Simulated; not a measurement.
A set of 12 reactions (ligand exchange), with CCSD(T)/CBS values in kJ/mol:

```tsv
reaction	ΔE
`BC(C)(F)[SiH3]` + `N=CCl` → `B/N=C\Cl` + `CC(F)[SiH3]`	-108.7
`[CH3][Al]([F])[SH]` + H–F → `[CH3][Al]([F])[F]` + H₂S	-70.9
`[OH][GeH2][O][SiH](O)O` + `N[SiH3]` → `[OH][GeH2][NH][SiH3]` + `O[SiH](O)O`	33.7
`NC([SiH3])S` + `[OH][In]([OH])[OH]` → `[OH][In]([OH])[O][SiH3]` + `NCS`	-105.1
`BO[SiH](C)Br` + `FC1N[SiH2]1` → `BN1[SiH2]C1F` + `C[SiH](O)Br`	3.9
`[SiH3][SiH]1CBC1` + `CN[SiH3]` → `CN([SiH3])[SiH3]` + `B1C[SiH2]C1`	-50.7
`[F][AlH][GeH3]` + `CCN` → `CC[NH][GeH3]` + `[F][AlH2]`	28.6
`F[SiH](F)[O][GeH3]` + `O[SiH](Cl)Cl` → `Cl[SiH](Cl)[O][GeH3]` + `O[SiH](F)F`	-3.0
`CC(F)[BH][AlH2]` + `N=C[SeH]` → `[AlH2]/[N]=C\[SeH]` + `BC(C)F`	-98.7
`B[SiH2]OC` + `CCO` → `CCO[SiH2]OC` + BH₃	-135.1
`[NH2][Al]([SiH3])[CH2][SiH3]` + `O[SiH2]S` → `[SiH3]O[SiH2]S` + `[NH2][AlH][CH2][SiH3]`	-93.8
`C=C=C([SiH3])Cl` + `[NH2][SnH2][OH]` → `[OH][SnH2][NH][SiH3]` + `C=C=CCl`	-52.0
```

Calculated with an electronic-structure code (gas phase, PBE0-D4/def2-TZVP geometries, no zero-point term in ΔE). CCSD(T)/CBS adds triple-zeta CCSD(T) − MP2 to the extrapolated MP2 energy (def2 sets, frozen cores). This one scheme is used for every species. Double bonds are as drawn, so ΔE can hold a change between cis and trans. Functionals use def2-TZVPP. B3LYP here is the variant with VWN-RPA as its local correlation; programs differ in this. def2 core potentials past Kr. For Br, Ge, In, Se, Sn outer-core shells are correlated without core-valence functions, which leaves a few kJ/mol of doubt a bond. Scalar relativity is left out up to krypton. One conformer a species, not always the lowest. Close contacts that the SMILES don't draw, and that count in the energies: Al···F 2.07 Å in `CC(F)[BH][AlH2]`.

(1) Give the mean, mean absolute and largest difference (level minus CCSD(T)/CBS, kJ/mol) for: r2SCAN-D4, B3LYP-D4, ωB97M-V, PBE0, B3LYP, MP2/def2-TZVPP, SCS-MP2/def2-TZVPP, CCSD/def2-TZVPP, CCSD(T)/def2-TZVPP, MP2/def2-QZVPP, SCS-MP2/def2-QZVPP, HF/CBS(def2), MP2/CBS(def2), CCSD/CBS(def2). (Best estimate.)

The largest T1 diagnostic in the set is 0.017, for `[OH][In]([OH])[OH]` (customary mark 0.02).

CCSD(T)/CBS is a level of theory with its own doubt, and the functionals carry their triple-zeta basis error, so these figures describe this set and don't rank the functionals.

Results:

(1) The program gave:
| level | mean | mean absolute | largest |
| --- | --- | --- | --- |
| r2SCAN-D4 | 2.7 | 4.4 | 7.6 |
| B3LYP-D4 | -1.6 | 4.2 | -14.5 |
| ωB97M-V | -0.2 | 1.9 | -4.2 |
| PBE0 | 6.7 | 8.3 | 19.8 |
| B3LYP | -1.8 | 6.6 | -20.4 |
| MP2/def2-TZVPP | -4.5 | 4.7 | -13.5 |
| SCS-MP2/def2-TZVPP | -6.2 | 6.6 | -13.4 |
| CCSD/def2-TZVPP | -2.0 | 2.4 | -5.3 |
| CCSD(T)/def2-TZVPP | -0.5 | 1.0 | -2.7 |
| MP2/def2-QZVPP | -4.5 | 4.6 | -13.0 |
| SCS-MP2/def2-QZVPP | -6.2 | 6.5 | -13.7 |
| HF/CBS(def2) | -12.6 | 15.8 | -32.3 |
| MP2/CBS(def2) | -4.0 | 4.8 | -12.8 |
| CCSD/CBS(def2) | -1.5 | 1.9 | -4.3 |

Wall-clock times of runs on species here (2 to 16 atoms): PBE0-D4/def2-TZVPP single point (48 runs), 0.15 to 8.5 s each on 2 to 4 threads, plus one NVIDIA H100 GPU for 3 of the runs; r2SCAN-D4/def2-TZVPP single point (48 runs), 0.45 to 9.5 s each on 2 to 4 threads, plus one NVIDIA H100 GPU for 3 of the runs; CCSD(T)/def2-QZVPP single point (7 runs), 0.75 s to 1.9 min each on 2 to 4 threads, plus one NVIDIA H100 GPU for 2 of the runs; wB97M-V/def2-TZVPP single point (48 runs), 0.55 to 24 s each on 2 to 4 threads, plus one NVIDIA H100 GPU for 3 of the runs; PBE0-D4/def2-TZVP relaxation (48 runs), 0.6 s to 1.9 min each on 2 to 4 threads, plus one NVIDIA H100 GPU for 4 of the runs; PBE0-D4/def2-TZVP vibrational analysis (38 runs), 1.2 s to 4.6 min each on 2 to 4 threads, plus one NVIDIA H100 GPU for 2 of the runs. They ran on various AMD EPYC, Arm Neoverse and Intel Xeon processors (where recorded). Some hosts and some GPUs were shared, and the program was a development build.
